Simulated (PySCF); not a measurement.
## A failing input for KI

```python
from pyscf import gto, scf, mp

mol = gto.M(
    atom='K 0 0 0; I 0 0 3.481',
    basis='crenbl',
    ecp={'K': 'crenbl', 'I': 'crenbl'},
    charge=0,
    spin=0,
    symmetry=True,
    verbose=3,
)
mf = scf.RHF(mol)
mf = mf.sfx2c1e()
mf.kernel()
mp.MP2(mf).kernel()
mf.dip_moment()
print('orbital energies (hartree):', mf.mo_energy[..., max(0, mol.nelec[1]-3):mol.nelec[0]+3].round(4))
```

```bash
$ OMP_NUM_THREADS=1 python input.py
```

The log, shortened:

```
Traceback (most recent call last):
  File "input.py", line 14, in <module>
    mf.kernel()
  File "<string>", line 2, in kernel
  File "pyscf/scf/hf.py", line 2099, in scf
    kernel(self, self.conv_tol, self.conv_tol_grad,
  File "pyscf/scf/hf.py", line 131, in kernel
    h1e = mf.get_hcore(mol)
          ^^^^^^^^^^^^^^^^^
  File "pyscf/x2c/sfx2c1e.py", line 93, in get_hcore
    hcore = self.with_x2c.get_hcore(mol)
            ^^^^^^^^^^^^^^^^^^^^^^^^^^^^
  File "pyscf/x2c/sfx2c1e.py", line 172, in get_hcore
    raise NotImplementedError
NotImplementedError
```

Which setting is at fault, why, and what does a mended input give?

The spin-free X2C (on): spin-free X2C needs an all-electron basis and cannot be joined with a core potential. With this edit
```diff
- mf = mf.sfx2c1e()
```
the run finishes: E(SCF) = -137.436016 Eh, E(MP2) − E(SCF) = -0.25719 Eh, μz(SCF) = -14.94 D.

Stability towards an unrestricted solution was not tested. The bond length is a typed value, not an optimised one.
